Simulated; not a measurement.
Geometry optimisation, DFT LDA, scalar-relativistic, plane waves, PAW.

Input:

```yaml
crystal:
  lattice:
    - [6.87, 0.0, 0.0]
    - [3.435, 5.949595, 0.0]
    - [0.0, 0.0, 14.58843]
  atoms:
    - { symbol: Be, position: [0.0, 0.0, 0.0685475] }
    - { symbol: Be, position: [0.3333333, 0.0, 0.0685475] }
    - { symbol: Be, position: [0.6666667, 0.0, 0.0685475] }
    - { symbol: Be, position: [0.0, 0.3333333, 0.0685475] }
    - { symbol: Be, position: [0.3333333, 0.3333333, 0.0685475] }
    - { symbol: Be, position: [0.6666667, 0.3333333, 0.0685475] }
    - { symbol: Be, position: [0.0, 0.6666667, 0.0685475] }
    - { symbol: Be, position: [0.3333333, 0.6666667, 0.0685475] }
    - { symbol: Be, position: [0.6666667, 0.6666667, 0.0685475] }
    - { symbol: Be, position: [-0.1111111, 0.2222222, 0.1915364] }
    - { symbol: Be, position: [0.2222222, 0.2222222, 0.1915364] }
    - { symbol: Be, position: [0.5555556, 0.2222222, 0.1915364] }
    - { symbol: Be, position: [-0.1111111, 0.5555556, 0.1915364] }
    - { symbol: Be, position: [0.2222222, 0.5555556, 0.1915364] }
    - { symbol: Be, position: [0.5555556, 0.5555556, 0.1915364] }
    - { symbol: Be, position: [-0.1111111, 0.8888889, 0.1915364] }
    - { symbol: Be, position: [0.2222222, 0.8888889, 0.1915364] }
    - { symbol: Be, position: [0.5555556, 0.8888889, 0.1915364] }
    - { symbol: Be, position: [0.0, 0.0, 0.3145253] }
    - { symbol: Be, position: [0.3333333, 0.0, 0.3145253] }
    - { symbol: Be, position: [0.6666667, 0.0, 0.3145253] }
    - { symbol: Be, position: [0.0, 0.3333333, 0.3145253] }
    - { symbol: Be, position: [0.3333333, 0.3333333, 0.3145253] }
    - { symbol: Be, position: [0.6666667, 0.3333333, 0.3145253] }
    - { symbol: Be, position: [0.0, 0.6666667, 0.3145253] }
    - { symbol: Be, position: [0.3333333, 0.6666667, 0.3145253] }
    - { symbol: Be, position: [0.6666667, 0.6666667, 0.3145253] }
    - { symbol: Cl, position: [0.7736564, 0.7931266, 0.4248867] }
basis:
  ecutwfc: 420.0
kpoints:
  mp_grid: { grid: [4, 4, 1] }
hamiltonian:
  xc: lda
scf:
  occupations: { method: gaussian, width: 0.15 }
  lower_state_search: "off"
relax:
  f_tol: 0.03
  max_steps: 60
  adjacent_minimum: "off"
  constraints: [{ sites: [0, 1, 2, 3, 4, 5, 6, 7, 8] }]
```

Run as:

```bash
$ dft run input.yaml --threads 2 --pin off --max-ram 5120MiB --backend cpu --events-out ev --progress --plain --runs-dir out
```

Task: Where does it end, and by what steps?

Result: The forces met the threshold. Limits of this set-up: coarse k mesh, thin slab, slab without dipole correction, odd electron count without spin. After 7 steps the energy has fallen by 0.214 eV; Be19 moved furthest, 0.14 Å.

| step | energy less start (eV) | largest force component (eV/Å) | accepted |
| --- | --- | --- | --- |
| 0 | 0.0000 | 0.588 | yes |
| 1 | -0.1780 | 0.349 | yes |
| 2 | -0.2108 | 0.099 | yes |
| 3 | -0.2107 | 0.153 | no |
| 4 | -0.2108 | 0.099 | yes |
| 5 | -0.2107 | 0.155 | no |
| 6 | -0.2129 | 0.051 | yes |
| 7 | -0.2138 | 0.009 | yes |

```xyz
28
Lattice="6.8700 0.0000 0.0000 3.4350 5.9496 0.0000 0.0000 0.0000 14.5884" Properties=species:S:1:pos:R:3
Be 0.000 0.000 1.000
Be 2.290 0.000 1.000
Be 4.580 0.000 1.000
Be 1.145 1.983 1.000
Be 3.435 1.983 1.000
Be 5.725 1.983 1.000
Be 2.290 3.966 1.000
Be 4.580 3.966 1.000
Be 6.870 3.966 1.000
Be -0.004 1.322 2.721
Be 2.294 1.323 2.721
Be 4.580 1.306 2.768
Be 1.144 3.322 2.805
Be 3.419 3.313 2.767
Be 5.741 3.314 2.767
Be 2.279 5.281 2.804
Be 4.579 5.286 2.720
Be 6.881 5.279 2.804
Be 0.057 0.033 4.460
Be 2.234 0.032 4.461
Be 4.579 0.054 4.593
Be 1.145 1.920 4.462
Be 3.427 1.979 4.512
Be 5.733 1.979 4.511
Be 2.336 3.937 4.595
Be 4.580 3.976 4.511
Be 6.824 3.938 4.596
Cl 8.016 4.630 6.188
```

The run took 68 s on 2 threads of Arm Neoverse V1 (shared host), peak memory 0.81 GiB.
